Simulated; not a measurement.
Reactions of C$_{3}$H$_{8}$ClNSi (`C=CN(C)[SiH2]Cl`).

Calculated with an electronic-structure code (gas phase, PBE0-D4/def2-TZVP geometries, no zero-point term in ΔE). CCSD(T)/CBS is the MP2 limit (def2-TZVPP, def2-QZVPP) plus CCSD(T) − MP2 in def2-TZVPP, frozen cores. This one scheme is used for every species. For Ga outer-core shells are correlated without core-valence functions, which leaves a few kJ/mol of doubt a bond. Scalar relativity is left out up to krypton. One conformer a species, not always the lowest.

(1) Order these by ΔE at CCSD(T)/CBS, lowest first. (Estimate.)
A. `C=CN(C)[SiH2]Cl` + `[NH2][GaH2]` → `C=C[NH][GaH2]` + `CN[SiH2]Cl`
B. `C=CN(C)[SiH2]Cl` + `N[SiH3]` → `[SiH3]N[SiH2]Cl` + `C=CNC`
C. `C=CN(C)[SiH2]Cl` + PH₃ → `P[SiH2]Cl` + `C=CNC`
D. `C=CN(C)[SiH2]Cl` + H–F → `F[SiH2]Cl` + `C=CNC`
E. `C=CN(C)[SiH2]Cl` + `NCF` → `FCN[SiH2]Cl` + `C=CNC`
F. `C=CN(C)[SiH2]Cl` + `N[Si]S` → `CS[Si]N` + `C=CN[SiH2]Cl`
G. `C=CN(C)[SiH2]Cl` + `C=C[SiH](O)O` → `O[SiH](O)/C=C\[SiH2]Cl` + `C=CNC`

Largest T1 diagnostic: 0.014, for `C=C[NH][GaH2]`.

Answers

(1) D (-61.5 kJ/mol), F (-7.7 kJ/mol), B (+1.2 kJ/mol), A (+9.8 kJ/mol), E (+21.8 kJ/mol), C (+55.2 kJ/mol), G (+72.6 kJ/mol).

Wall times of runs on species here: PBE0-D4/def2-TZVP vibrational analysis (17 runs), 1.2 s to 2.5 min each. They ran on 2 to 4 threads of various AMD EPYC and Arm Neoverse processors (where recorded), plus one NVIDIA H100 GPU for one of the runs. Some shared hosts and GPUs; development build.
